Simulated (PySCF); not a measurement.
A side-by-side comparison of computed properties.

First species: C5H10Se.
SMILES: `CC(C)CC=[Se]`

Second species: C₅H₁₀Se.
Structure used (PBE0-D3(BJ)/def2-SVP), in Å, numbered top down from 1:
```xyz
16
C5H10Se angstrom
C      2.501    0.323   -1.171
C      1.562    0.537   -0.248
C      0.559   -0.481    0.195
C     -0.895   -0.143   -0.141
C     -1.835   -1.280    0.210
Se    -1.393    1.518    0.812
H      3.207    1.105   -1.463
H      2.601   -0.648   -1.668
H      1.497    1.527    0.221
H      0.638   -0.637    1.288
H      0.792   -1.451   -0.276
H     -0.960    0.091   -1.215
H     -1.553   -2.192   -0.343
H     -2.878   -1.041   -0.047
H     -1.797   -1.504    1.287
H     -2.753    1.563    0.256
```

Levels: wB97X-D/def2-SVPD for dipole moment, HOMO energy, LUMO energy, HOMO–LUMO gap, static isotropic polarisability and electronic spatial extent ⟨r²⟩ about the centre of nuclear charge; TDDFT wB97X-D/def2-SVPD for lowest singlet excitation; TDA wB97X-D/def2-SVPD for lowest triplet excitation (Tamm–Dancoff); ΔSCF wB97X-D/def2-SVPD for vertical ionisation energy; PBE0-D3(BJ)/def2-SVP for rotational constant A and rotational constant C. Geometries: PBE0-D3(BJ)/def2-SVP. Each structure is a single optimised conformer of the isolated species, non-relativistic unless stated. Electronic properties by PySCF.

The conformers computed, where there is a choice (atom-mapped SMILES and torsion angles):
- `[CH3:1][CH:2]([CH3:3])[CH2:4][CH:5]=[Se:6]`: C1–C2–C4–C5 -62°, C2–C4–C5–Se6 -116°
- `[CH2:1]=[CH:2][CH2:3][C@@H:4]([CH3:5])[SeH:6]`: C1–C2–C3–C4 -115°, C2–C3–C4–C5 174°, H–Se6–C4–C3 178°

Problem. Which of the two has the higher ⟨r²⟩, and by how much?

Solution. The first: 1269 bohr² against 1154 bohr², a difference of 115 bohr².

Problem. Which has the higher HOMO energy?

Solution. The first: -7.99 eV against -8.33 eV, a difference of 0.34 eV.

Problem. Which of the two has the higher HOMO–LUMO gap, and by how much?

Solution. The second: 9.94 eV against 7.32 eV, a difference of 2.62 eV.

Problem. Which has the higher rotational constant A?

Solution. The first: 5.273 GHz against 3.293 GHz, a difference of 1.980 GHz.

Problem. Which has the higher dipole moment?

Solution. The first: 2.68 D against 1.63 D, a difference of 1.05 D.

Problem. Which of the two has the higher S1 energy, and by how much?

Solution. The second: 4.87 eV against 2.07 eV, a difference of 2.80 eV.

Problem. Which has the higher LUMO energy?

Solution. The second: 1.61 eV against -0.67 eV, a difference of 2.28 eV.

Problem. Which of the two has the higher vertical ionisation energy, and by how much?

Solution. The second: 8.67 eV against 8.30 eV, a difference of 0.37 eV.

On the first: S1 lies 5.25 eV below the HOMO–LUMO gap; its leading configuration is HOMO→LUMO, weight 0.99. The 10 singlets span 2.07 to 7.26 eV, and their oscillator strengths add up to 0.45. The calculation is non-relativistic and has no spin–orbit coupling, an omission that weighs most on selenium.

On the second: No computed singlet falls in the visible range (750 to 380 nm, 1.65 to 3.26 eV); S1 lies 1.61 eV above its blue end. The vertical singlet–triplet gap S1 − T1 is 0.42 eV (TDDFT singlet less Tamm–Dancoff triplet; S1: HOMO→LUMO, weight 0.85; T1: HOMO→LUMO, weight 0.81). Relativistic effects, spin–orbit coupling among them, are left out although an element past zinc is present.

Wall time of the runs with 16 atoms in the input: PBE0-D3(BJ)/def2-SVP geometry optimisation (2 runs), 54 s to 1.8 min each; TDDFT wB97X-D/def2-SVPD (2 runs), 2 to 2.4 min each. They ran on one thread (processor not recorded). The times give a sense of scale, and aren't a controlled comparison.
